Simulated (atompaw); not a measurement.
# LDA (PW92) PAW (atompaw) dataset for Lr, scalar-relativistic all-electron reference.

lawrencium, PAW, made with atompaw 4.2.0.5 (LDA (PW92), scalar-relativistic). Core [Xe] 4f14 5d10, reference 5f14 6s2 6p6 6d0 7s2 7p1. Waves: 6s (bound): rc 2.10 bohr; 7s (bound): rc 3.00 bohr; 6p (bound): rc 1.60 bohr; 7p (bound): rc 2.80 bohr; 6d (bound, empty): rc 3.00 bohr; 6d channel at 1.65 Ry: rc 3.00 bohr; 5f (bound): rc 0.95 bohr; 5f channel at -0.15 Ry: rc 0.95 bohr. Local part: troulliermartins scheme with l = 4 at 1 Ry, radius 2.55 bohr. Core correction: smooth core density matched at 2.90 bohr. Augmentation charge: gaussian compensation charge, radius 2.90 bohr; PAW radius 3.00 bohr; waves and projectors: custom rrkj gramschmidtortho.

All-electron outer shells of the reference configuration (LDA (PW92), scalar-relativistic, ld1.x):

| shell | level (eV) | outermost node (bohr) | outermost maximum (bohr) |
| --- | --- | --- | --- |
| 5p | -321.82 | 0.34 | 0.58 |
| 5d | -160.58 | 0.36 | 0.64 |
| 6s | -74.00 | 0.62 | 1.07 |
| 6p | -32.62 | 0.72 | 1.32 |
| 5f | -14.47 | 0.35 | 0.76 |
| 7s | -6.81 | 1.40 | 2.79 |
| 6d | -3.21 | 0.86 | 2.02 |
| 7p | -1.99 | 1.84 | 4.22 |

Problem. Does the generator finish with these settings?

Solution. No. atompaw 4.2.0.5 stopped with "atompaw: The overlap operator has at least one negative eigenvalue!": the overlap operator built from these waves and projectors is not positive definite.

The atompaw run behind this lasted 7.8 s of wall time on one thread (processor not recorded).
